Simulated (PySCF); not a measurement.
CH4Cl2InN, SMILES C[NH][In]([Cl])[Cl]. Geometry optimised at PBE-D3(BJ)/def2-SVP. The structure was generated by enumeration; whether it is a known compound was not checked. The def2 effective core potentials stand for the cores of In; spin–orbit coupling is left out. Other conformers were not sampled.

**Question.** Give the equilibrium geometry at PBE-D3(BJ)/def2-SVP (PySCF confirms it by a frequency run) as Cartesian coordinates in Å. (Estimate from the structure and the level; the computed values follow.)

**Answer.** One answer among several that fit: 
```xyz
9

In    -0.0710    -0.0653     0.0848
Cl    -0.3791    -1.0242     2.2146
Cl     1.3109     1.8402    -0.0917
N     -0.6485    -0.9927    -1.6355
C     -0.7135    -0.2920    -2.9103
H     -1.4094    -1.6685    -1.5059
H     -1.6833     0.2192    -3.1153
H     -0.5288    -1.0011    -3.7492
H      0.0815     0.4793    -2.9630
```
Charge 0, spin multiplicity 1.
